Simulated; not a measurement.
Input:

Input:
```yaml
crystal:
  periodic: [false, false, false]
  atoms:
    - {symbol: C, position_ang: [-3.27592477, 1.26983766, -0.47453997]}
    - {symbol: C, position_ang: [-2.93836541, -0.01192530, 0.19710199]}
    - {symbol: C, position_ang: [-1.73631697, -0.79593736, -0.19361360]}
    - {symbol: C, position_ang: [-0.41273489, -0.18891065, 0.32612574]}
    - {symbol: C, position_ang: [0.79807716, -1.00693323, -0.10476919]}
    - {symbol: S, position_ang: [2.39946956, -0.38767232, 0.49639269]}
    - {symbol: C, position_ang: [2.55863263, 1.12727288, -0.48620354]}
    - {symbol: H, position_ang: [-2.66568541, 2.10845401, -0.10368277]}
    - {symbol: H, position_ang: [-3.09741009, 1.21423152, -1.55321260]}
    - {symbol: H, position_ang: [-4.31862994, 1.55091285, -0.31496867]}
    - {symbol: H, position_ang: [-3.43675306, -0.25710842, 1.12758682]}
    - {symbol: H, position_ang: [-1.67443726, -0.85877469, -1.28749006]}
    - {symbol: H, position_ang: [-1.81639135, -1.82199450, 0.17766405]}
    - {symbol: H, position_ang: [-0.32163249, 0.83427520, -0.04490127]}
    - {symbol: H, position_ang: [-0.43879703, -0.12704743, 1.41612558]}
    - {symbol: H, position_ang: [0.84416347, -1.08979361, -1.19383785]}
    - {symbol: H, position_ang: [0.72889026, -2.02254160, 0.29073056]}
    - {symbol: H, position_ang: [3.54037994, 1.54339901, -0.26472893]}
    - {symbol: H, position_ang: [1.80059321, 1.86389712, -0.22372367]}
    - {symbol: H, position_ang: [2.50399048, 0.90442388, -1.55245271]}
basis:
  gaussian:
    orbitals: def2-TZVP
hamiltonian:
  xc: {name: PBE0}
magnetization: {spin_polarized: true, initial_magnetization: 1}
```

Task: Which total energy does the run end on?

Result: -634.26409 Eh (PBE0/def2-TZVP). The basis has 301 functions.

It need not be the lowest isomer of its formula.
